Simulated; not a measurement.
The numbers below are computed, except where a source is named.
Problem. The rutherfordium ion Rf4+ is in [Rn] 5f14. Level of theory: non-relativistic Kohn-Sham, PBE, spin-polarised, spherical densities, point nucleus (a radial shooting solver on a logarithmic mesh with Libxc functionals). Open shells are filled with parallel spins first. One electron is removed from 6s, 5f, 6p, 5d in turn, with full relaxation. Which removal costs least, and what does each cost?

Solution. 6p 73.154 eV; 5f 77.091 eV; 6s 92.972 eV; 5d 223.06 eV. The 6p electron leaves first.

Time and hardware: 5 timed runs behind this needed 0.24 to 0.25 s of wall time each (median 0.25 s), on one thread (processor not recorded).
